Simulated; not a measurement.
Starting geometry of a relaxation: C2H8F2Si2 (intended: SMILES C[Si@@H](F)[Si@@H](C)F), positions of C5 and F6 exchanged.

```xyz
14

C      2.4522    -0.2930    -0.0872
Si     0.8469     0.2842     0.6695
F      0.8640     1.9639     0.8148
Si    -0.8509    -0.3302    -0.6427
C     -0.6604     0.3631    -2.1678
F     -2.4558     0.2517     0.1112
H      2.5736     0.1649    -1.0903
H      3.2976     0.0110     0.5635
H      2.4383    -1.3980    -0.1841
H      0.6825    -0.3231     1.9982
H     -0.8678    -1.7950    -0.7665
H     -2.5784    -0.2035     1.1153
H     -2.4404     1.3570     0.2054
H     -3.3012    -0.0528    -0.5391
```
Charge 0, spin multiplicity 1.

Where does a relaxation with PBE0/def2-TZVP, restricted as run take it?

After 73 energy evaluations the energy has fallen by 265.0 kcal/mol and it ends as a complex of C2H5FSi2 + FH + H2 (closest contact C5···H14 1.8 Å). Against the start: No longer counted as bonds: Si4–F6 (1.87 → 4.47 Å). Newly counted as bonds: F6–H14 (1.11 → 0.96 Å), H12–H13 (1.81 → 0.75 Å). The end point (C1): very flat minimum (lowest mode 4i cm⁻¹; its symmetry is not resolved).

Final geometry:
```xyz
14

C      3.0457     0.0474    -0.4078
Si     1.6477    -0.6428     0.5885
F      1.0432     0.4758     1.5518
Si    -0.1335    -1.3436    -0.7939
C     -1.6026    -0.3955    -0.8349
F     -3.8421     1.1577    -0.8269
H      2.7210     0.9012    -1.0053
H      3.8495     0.3713     0.2592
H      3.4474    -0.7148    -1.0809
H      2.0584    -1.8045     1.4149
H     -0.0813    -2.5215    -1.6972
H     -4.6247     2.0241     2.1847
H     -4.4709     1.8346     1.4773
H     -3.0576     0.6108    -0.8294
```

Another start of this set ends 196.6 kcal/mol lower at this level (the intended structure, SMILES C[Si@@H](F)[Si@@H](C)F; C2). Distances between the pieces and their soft modes are only loosely converged. Bonds are judged by distance (1.2 times the sum of covalent radii, 1.32 for bridging hydrogen, 1.5 where pieces are held stiffly; atoms across a flat four-ring of two O, N, S or halogen bridges, and doubly bridged s-block atoms, are not joined).
